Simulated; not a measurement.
Reaction (ligand exchange at a Ge–O bond): `CC(=O)[O][Ge]([F])([F])[F]` + HCl → `[F][Ge]([F])([F])[Cl]` + `CC(=O)O`

Program: an electronic-structure code. Geometries: PBE0-D4/def2-TZVP. ΔE: electronic, gas phase. CCSD(T)/CBS adds triple-zeta CCSD(T) − MP2 to the extrapolated MP2 energy (def2 sets, frozen cores). This one scheme is used for every species. DFT in def2-TZVPP. HSE06 is defined as in plane-wave codes. For Ge outer-core shells are correlated without core-valence functions, which leaves a few kJ/mol of doubt a bond. Scalar relativity is left out up to krypton. One conformer a species, not always the lowest. Close contacts that the SMILES don't draw, and that count in the energies: Ge···O 2.15 Å in `CC(=O)[O][Ge]([F])([F])[F]`.

```
     level  ΔE (kcal/mol)
    PBE-D4           -8.3
 r2SCAN-D4           -6.9
    B97M-V           -7.5
r2SCAN0-D4           -7.6
  BHLYP-D4           -9.4
      BLYP          -10.9
      PBE0           -9.4
     HSE06           -9.4
```

(1) What does CCSD(T)/CBS give? (An estimate is asked.)

Largest T1 diagnostic among the species: 0.015.

Answers

(1) Computed: -6.9 kcal/mol. The listed levels differ from it by -1.4, 0.0, -0.6, -0.7, -2.5, -4.0, -2.5, -2.5 kcal/mol.

At CCSD(T), def2-SVP lies −1.5 kcal/mol from the extrapolated value and def2-TZVPP +1.4 kcal/mol. In def2-TZVPP, CCSD(T) changes the Hartree–Fock value by +6.4 kcal/mol (the triples alone add +1.1 kcal/mol) and MP2 changes it by +5.8 kcal/mol.

CCSD(T)/CBS has its own doubt, a few kJ/mol and more with outer-core shells, so smaller differences from it don't rank the levels.

Wall times of runs on species here (2 to 11 atoms): PBE-D4/def2-TZVPP single point (4 runs), 0.25 to 9 s each on 2 threads, plus one NVIDIA H100 GPU for one of the runs; PBE0-D4/def2-TZVP vibrational analysis (4 runs), 1.5 s to 2.4 min each on 2 threads, plus one NVIDIA H100 GPU for one of the runs. The processor was AMD EPYC 7R13 (where recorded). Some hosts and some GPUs were shared with other jobs. The program was a development build.
